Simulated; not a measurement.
Consider the redistribution: `O[SiH](O)[SiH](O)F` + `C=C[SiH](F)F` → `C=C[SiH](O)[SiH](O)O` + `F[SiH](F)F`.

Gas-phase electronic energies from the program, PBE0-D4/def2-TZVP geometries. CCSD(T)/CBS is the MP2 limit (def2-TZVPP, def2-QZVPP) plus CCSD(T) − MP2 in def2-TZVPP, frozen cores. Functionals use def2-TZVPP. Each species was taken in one conformer, which may not be the lowest.

(1) Is it downhill or uphill in electronic energy at CCSD(T)/CBS, and by how much? (An estimate is asked.)

(2) What do these levels give: ωB97X-V, ωB97M-V, PBE, r2SCAN, PBE0, HF/def2-TZVPP, CCSD/def2-TZVPP, HF/def2-QZVPP, MP2/def2-QZVPP, HF/CBS(def2), MP2/CBS(def2), CCSD/CBS(def2)? (An estimate is asked.)

Largest T1 diagnostic among the species: 0.013.

## Answers

(1) The calculation gave: Downhill: ΔE = -1.3 kcal/mol.

(2) The program gave: ωB97X-V -0.1, ωB97M-V -0.4, PBE 0.5, r2SCAN -0.1, PBE0 0.0, HF/def2-TZVPP 0.3, CCSD/def2-TZVPP -1.3, HF/def2-QZVPP 0.2, MP2/def2-QZVPP -1.9, HF/CBS(def2) 0.2, MP2/CBS(def2) -1.7, CCSD/CBS(def2) -1.0 kcal/mol.

In def2-TZVPP, CCSD(T) changes the Hartree–Fock value by −2.0 kcal/mol (the triples alone add −0.3 kcal/mol) and MP2 changes it by −2.3 kcal/mol. The D4 term adds −1.1 kcal/mol with B3LYP and −0.7 kcal/mol with PBE0; it sums over pairs of atoms, weighted by their polarisabilities, and B3LYP, whose exchange is more repulsive, gets the larger term.

B3LYP here is the variant with VWN-RPA as its local correlation; programs differ in this.

Wall times of runs on species here (5 to 15 atoms): PBE0-D4/def2-TZVPP single point (4 runs), 1.4 to 4.6 s each on 2 to 4 threads, plus one NVIDIA H100 GPU for one of the runs; PBE0-D4/def2-TZVP vibrational analysis (3 runs), 37 s to 3.5 min each on 2 to 4 threads. They ran on AMD EPYC 7R13 or Arm Neoverse V2 (where recorded). Some hosts and some GPUs were shared, so the times are rough. The program was a development build.
